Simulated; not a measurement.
Reactions of C₃H₉AlO, SMILES `CO[CH](C)[AlH2]`.

Isolated molecules relaxed with PBE0-D4/def2-TZVP; ΔE leaves out vibrations. CBS: MP2 limit from def2 TZ/QZ plus the TZ coupled-cluster correction, frozen cores. This one scheme is used for every species. One conformer a species, not always the lowest.

(1) Order these by ΔE at CCSD(T)/CBS, lowest first. (Best estimate.)
A. `CO[CH](C)[AlH2]` + HCl → `[AlH2][Cl]` + `CCOC`
B. `CO[CH](C)[AlH2]` + H₂ → `CCOC` + `[AlH3]`
C. `CO[CH](C)[AlH2]` + `NC(O)O` → `COC(N)O` + `CO[CH2][AlH2]`
D. `CO[CH](C)[AlH2]` → `CC(C)[O][AlH2]`
E. `CO[CH](C)[AlH2]` + `CB(C)Cl` → `C[B](C)[AlH2]` + `COC(C)Cl`
F. `CO[CH](C)[AlH2]` + `CC(=N)O` → `C/C(O)=[N]\[AlH2]` + `CCOC`
G. `CO[CH](C)[AlH2]` + H–F → `COC(C)F` + `[AlH3]`
H. `CO[CH](C)[AlH2]` + CH₃OH → `C[O][AlH2]` + `CCOC`

Largest T1 diagnostic: 0.014, for `C/C(O)=[N]\[AlH2]`.

## Answers

(1) D (-54.6 kcal/mol), A (-49.0 kcal/mol), H (-41.7 kcal/mol), F (-30.4 kcal/mol), B (-12.3 kcal/mol), G (+0.7 kcal/mol), C (+10.7 kcal/mol), E (+33.8 kcal/mol).

Wall times of runs on species here: PBE0-D4/def2-TZVP vibrational analysis (17 runs), 0.15 s to 5.2 min each. They ran on 2 to 4 threads of various Arm Neoverse and Intel Xeon processors (where recorded). Some shared hosts; development build.
